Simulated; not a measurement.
Computed with frozen-core CCSD(T)/def2-SVP // B3LYP-D3(BJ)/def2-SVP.

Input:
```yaml
crystal:
  periodic: [false, false, false]
  atoms:
    - { symbol: C, position_ang: [-0.708827, 1.2052, 0.663749] }
    - { symbol: B, position_ang: [0.554918, 1.574287, -0.424788] }
    - { symbol: B, position_ang: [-0.527126, -1.56977, 0.37413] }
    - { symbol: B, position_ang: [1.01735, -0.880372, 0.968771] }
    - { symbol: B, position_ang: [-0.9899, 0.908856, -0.992323] }
    - { symbol: B, position_ang: [0.878684, 0.899102, 1.179221] }
    - { symbol: B, position_ang: [-0.476175, -0.170432, 1.635621] }
    - { symbol: C, position_ang: [0.748827, -1.164026, -0.692191] }
    - { symbol: B, position_ang: [-0.819475, -0.843236, -1.248647] }
    - { symbol: B, position_ang: [0.53124, 0.243898, -1.626111] }
    - { symbol: B, position_ang: [1.66971, 0.21208, -0.2697] }
    - { symbol: B, position_ang: [-1.645082, -0.171396, 0.262813] }
    - { symbol: H, position_ang: [-1.239538, 2.047065, 1.111136] }
    - { symbol: H, position_ang: [0.803004, 2.710625, -0.684305] }
    - { symbol: H, position_ang: [-0.918947, -2.673967, 0.577658] }
    - { symbol: H, position_ang: [1.53347, -1.713131, 1.666094] }
    - { symbol: H, position_ang: [-1.906674, 1.45824, -1.542338] }
    - { symbol: H, position_ang: [1.403617, 1.545902, 2.027387] }
    - { symbol: H, position_ang: [-0.853447, -0.267066, 2.757129] }
    - { symbol: H, position_ang: [1.289894, -1.99524, -1.146999] }
    - { symbol: H, position_ang: [-1.360294, -1.498745, -2.078724] }
    - { symbol: H, position_ang: [0.931, 0.306733, -2.74472] }
    - { symbol: H, position_ang: [2.859391, 0.174028, -0.382596] }
    - { symbol: H, position_ang: [-2.775866, -0.338624, 0.609719] }
basis:
  gaussian: { orbitals: def2-SVP }
correlation:
  method: ccsd_t
total_charge: 1
magnetization:
  spin_polarized: true
  initial_magnetization: 1
```

Output:

```
Functional definition: HF
2340 factors; integrals over basis functions are off by at most 1.1e-3 eV
mean field evaluation 1: about -8944.4072 eV, gradient 3.6e1 eV
mean field evaluation 2: about -8944.6308 eV, gradient 3.6e1 eV
mean field evaluation 4: about -8953.5324 eV, gradient 4.9e0 eV
mean field evaluation 8: about -8953.9154 eV, gradient 3.2e-1 eV
mean field evaluation 16: about -8953.9261 eV, gradient 2.0e-5 eV
mean field evaluation 32: about -8953.7655 eV, gradient 6.9e-1 eV
mean field evaluation 64: about -8953.5783 eV, gradient 4.8e0 eV
mean field evaluation 96: about -8953.3765 eV, gradient 1.1e-2 eV
mean field evaluation 128: about -8951.7453 eV, gradient 5.2e-2 eV
mean field evaluation 160: about -8951.6834 eV, gradient 1.4e0 eV
mean field evaluation 192: about -8953.1630 eV, gradient 3.3e-1 eV
mean field -8953.92610345 eV, -329.0507151128 hartree, gradient 2.5e-6 eV, S^2 0.786266; 8 other end points of the search recorded, 0 dependent functions left out
determinant -8953.92610345 eV, -329.0507151128 hartree, with singles and doubles -8989.33817384 eV, -330.3520846963 hartree
determinant -8953.37649107 eV, -329.0305172303 hartree, with singles and doubles -8988.75658990 eV, -330.3307118807 hartree
determinant -8951.74303874 eV, -328.9704889643 hartree, with singles and doubles -8987.85321518 eV, -330.2975134722 hartree
12 core orbitals not correlated
reference -8953.92610345 eV, -329.0507151128 hartree; 25, 24 occupied and 191, 192 virtual orbitals, 2340 factors
second order -33.82716080 eV of doubles, -0.00000000 eV of singles
cycle   1  -35.41167911 eV  change    3.9e-4 eV  update   6.2e-3
cycle   2  -35.41306470 eV  change   -1.4e-3 eV  update   4.9e-3
cycle   3  -35.41147786 eV  change    1.6e-3 eV  update   4.2e-3
cycle   4  -35.41606076 eV  change   -4.6e-3 eV  update   1.1e-3
cycle   5  -35.41854202 eV  change   -2.5e-3 eV  update   8.2e-4
cycle   6  -35.41745982 eV  change    1.1e-3 eV  update   4.2e-4
cycle   7  -35.41720901 eV  change    2.5e-4 eV  update   2.4e-4
cycle   8  -35.41707839 eV  change    1.3e-4 eV  update   1.5e-4
cycle   9  -35.41708753 eV  change   -9.1e-6 eV  update   9.7e-5
cycle  10  -35.41729019 eV  change   -2.0e-4 eV  update   5.8e-5
cycle  11  -35.41727795 eV  change    1.2e-5 eV  update   4.5e-5
perturbative correction -1.85813170 eV, -0.0682850805 hartree
Total energy: -8991.20151311 eV, -330.4205611514 hartree
```

Cost: very roughly 110 core-minutes.
